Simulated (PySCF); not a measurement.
This quartet is an excited state, 1.03 eV above the relaxed sextet at the level B3LYP-D3(BJ)/def2-TZVP // PBE-D3(BJ)/def2-SVP (PySCF).

Cartesian coordinates (Å):
```xyz
13

Mn     0.0029    -0.0076     0.0011
C      1.5077     0.1031    -1.8623
N      1.8677     0.3596    -0.6079
N      0.2789    -0.4005    -1.9359
H      2.1541     0.3055    -2.7516
H      2.7586     0.8257    -0.4336
H     -0.1372    -0.5597    -2.8539
C     -1.5083    -0.1013     1.8619
N     -1.8630    -0.3693     0.6084
N     -0.2749     0.3906     1.9367
H     -2.1630    -0.2847     2.7496
H     -2.7599    -0.8233     0.4326
H      0.1362     0.5624     2.8548
```
Charge 0, spin multiplicity 4.

Problem. What is the computed spin population on the central atom (Mulliken), dipole moment and charge on the central atom (meta-Löwdin) (PBE-D3(BJ)/def2-TZVP // PBE-D3(BJ)/def2-SVP in PySCF)?

Solution. 
The spin population on the central atom (Mulliken) is 3.11, the dipole moment comes out as 0.05 D and the charge on the central atom (meta-Löwdin) comes out as 0.79 e.
